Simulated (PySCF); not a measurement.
**Spin-rotation constants: SMILES [SiH3]C#CCN([SiH3])[SiH3], C$_{3}$H$_{11}$NSi$_{3}$**

Geometry:
```tsv
atom	x (Å)	y (Å)	z (Å)
Si1	3.591	-0.347	-0.754
C2	1.918	-0.269	0.016
C3	0.831	-0.225	0.535
C4	-0.521	-0.152	1.055
N5	-1.489	0.125	0.004
Si6	-1.653	1.793	-0.449
Si7	-1.959	-1.240	-0.962
H8	4.477	0.588	-0.054
H9	4.099	-1.716	-0.630
H10	3.466	0.026	-2.167
H11	-0.769	-1.105	1.537
H12	-0.569	0.637	1.815
H13	-0.459	2.309	-1.130
H14	-2.825	1.862	-1.313
H15	-1.852	2.528	0.805
H16	-0.858	-1.736	-1.794
H17	-3.079	-0.789	-1.779
H18	-2.360	-2.283	-0.011
```

Computed with PySCF, GIAO PBE0/pcSseg-1 magnetisability, rotational g tensor and spin-rotation constants, non-relativistic, gas phase. Geometry: GFN2-xTB.

Task: Give the nuclear spin-rotation constants along the inertial axes (H = +C I·J) beside the isotropic shieldings.

Result: Rotational constants 2.1957, 0.6441, 0.5747 GHz. A star marks the isotopologue with that one atom substituted, in its own axes.
| atom | isotope | Caa (kHz) | Cbb (kHz) | Ccc (kHz) | mean (kHz) | σ (ppm) |
| --- | --- | --- | --- | --- | --- | --- |
| N5 | 14N | 0.047 | 0.032 | 0.015 | 0.031 | 253.2 |
| H8 | 1H | -0.125 | -0.007 | -0.044 | -0.058 | 27.4 |
| H9 | 1H | -0.144 | 0.005 | -0.049 | -0.062 | 27.4 |
| H10 | 1H | -0.202 | -0.059 | 0.024 | -0.079 | 27.4 |
| H11 | 1H | -0.246 | -0.003 | -0.025 | -0.092 | 27.9 |
| H12 | 1H | -0.245 | -0.001 | -0.028 | -0.091 | 27.9 |
| H13 | 1H | -0.006 | -0.047 | -0.029 | -0.027 | 26.7 |
| H14 | 1H | -0.001 | -0.056 | -0.026 | -0.028 | 27.0 |
| H15 | 1H | -0.192 | -0.025 | -0.005 | -0.074 | 27.1 |
| H16 | 1H | 0.004 | -0.048 | -0.031 | -0.025 | 26.7 |
| H17 | 1H | -0.004 | -0.057 | -0.025 | -0.029 | 27.0 |
| H18 | 1H | -0.193 | -0.025 | -0.004 | -0.074 | 27.1 |
| Si1 | 29Si* | -1.115 | -0.329 | -0.293 | -0.579 | 448.6 |
| C2 | 13C* | 0.233 | 0.214 | 0.168 | 0.205 | 102.5 |
| C3 | 13C* | 0.233 | 0.277 | 0.195 | 0.235 | 71.2 |
| C4 | 13C* | 0.386 | 0.129 | 0.092 | 0.202 | 143.7 |
| Si6 | 29Si* | -1.349 | -0.340 | -0.340 | -0.676 | 393.2 |

For the geometry as given, no vibrational averaging.

Task: How do the rotational constants and the g tensor change when H8, H9, H10, H11, H12, H13, H14, H15, H16, H17, H18 are replaced by deuterium?

Result: Constants 1.8205, 0.5732, 0.5122 GHz; g -0.0274, -0.0090, -0.0090, against -0.0330, -0.0101, -0.0101 before.

Cost: the PySCF run behind this (18 atoms in its input) needed 23 s of wall time on one thread of AMD EPYC 9R45, with a peak memory of 0.87 GiB. The host was shared, so the time is rough.
